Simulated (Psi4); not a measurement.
H2Ga, doublet, at a GFN2-xTB geometry (such geometries of metal compounds can be far from the true shape) (the spin is typed, not shown lowest).

Here is a job for Psi4.
```
memory 2 GB

molecule {
0 2
  Ga    0.05144791    0.01309187    0.03530349
  H    -0.52007380   -1.67523193   -0.40542734
  H    -1.07481131    1.26938408   -0.68898100
}

set basis def2-svp
set reference uks

energy('r2scan')
print_variables()
```

What does this run give for the number of basis functions, nuclear repulsion energy?


```
Quantity                        Value
-------------------------  ----------
number of basis functions          42
nuclear repulsion energy   18.0445 Eh
```

The basis set and the atoms fix the first value, and the nuclear charges and positions the second. Neither depends on the state on which the SCF converges.
